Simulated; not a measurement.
Zr, 40 electrons, occupied as [Ar] 3d10 4s2 4p4 4d2 5s2 6s2 (not the ground configuration). All-electron calculation, Dirac Kohn-Sham, PBE, spin-unpolarised, spherical densities, point nucleus; open shells fill j = l - 1/2 first. Program: a radial shooting solver on a logarithmic mesh with Libxc functionals.

X-ray form factor f0, the Fourier transform of the density (f0(0) = 40):

sin(theta)/lambda (1/angstrom),f0 (electrons)
0.05,37.832
0.1,35.249
0.15,33.106
0.2,30.832
0.25,28.743
0.3,26.894
0.4,23.694
0.5,21.008
0.6,18.740
0.8,14.968
1,11.872
1.25,9.027
1.5,7.263
2,5.565

Timing: the calculation behind this took 0.15 s on one thread (processor not recorded).
